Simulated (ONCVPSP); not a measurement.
PBEsol ONCV dataset for iodine, scalar-relativistic all-electron reference.

I, optimised norm-conserving Vanderbilt (ONCV), made with ONCVPSP 4.0.1 (PBEsol, scalar-relativistic). Core [Ar] 3d10, reference 4s2 4p6 4d10 5s1.75 5p5.25. Waves: 4s+5s: rc 1.15 bohr, ncon 4, nbas 9, qcut 11.1 1/bohr, 2 projectors; 4p+5p: rc 1.30 bohr, ncon 5, nbas 8, qcut 11.1 1/bohr, 2 projectors; 4d: rc 1.15 bohr, ncon 4, nbas 9, qcut 13.6 1/bohr, local. Local part: the d channel. Core correction: Teter function, fcfact 3, rcfact 1.45.

Does the generator finish with these settings?

Yes, a potential is produced and its reference levels are reproduced.

Estimate the cutoffs (Ha) at which the residual kinetic energy of the hardest occupied pseudo-wave falls to 1 and 0.1 mHa per electron.

59 Ha and 69 Ha.

Does the potential have ghost states?

No bound ghost flagged; GHOST(+) flagged for s at 478.2 eV.

Which valence shell sets the plane-wave cutoff?

4d: 59 Ha for 1 mHa per electron, against 47 Ha for 4s.

Tests: 4s2 4p6 4d10 5s2 5p5; 4s2 4p6 4d10 5s2 5p4; 4s2 4p6 4d10 5s2 5p3; 4s2 4p6 4d10 5s1 5p6. Which has the largest error in its energy relative to the reference configuration, and how large is it?

4s2 4p6 4d10 5s2 5p3, with -7.1 meV (all-electron minus pseudo) on +28.44 eV.

Run time: the ONCVPSP run behind this took 3.8 s (wall time) on one thread (processor not recorded).
